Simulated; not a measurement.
Charge is removed step by step from the 6s level of Ac3+, starting from [Rn]. Level of theory: scalar-relativistic Kohn-Sham, PBE, spin-unpolarised, spherical densities, finite nucleus; Fermi nuclear charge, rms radius 5.6697 fm (a radial shooting solver on a logarithmic mesh with Libxc functionals). At the starting occupation the eigenvalue is -62.114 eV. Estimate the energy to remove one whole electron from this level, the eigenvalue at the end, and how far E(n) bends from a straight line.

Answer. Delta-SCF 68.563 eV; final eigenvalue -75.156 eV; the deviation from the straight line is -1.630 eV at 0.5 electron removed, the largest on the grid computed. Slater's transition state (half an electron removed) gives 68.572 eV. Integrating minus the eigenvalue over the occupation (Janak's theorem) gives 68.593 eV. In this scalar-relativistic scheme the density is built from large components alone, so the theorem holds only approximately. The mean slope of the eigenvalue, de/dn, is 13.0 eV per electron.

Time and hardware: 11 timed runs behind this needed 0.19 to 0.2 s of wall time each (median 0.2 s), on one thread (processor not recorded).
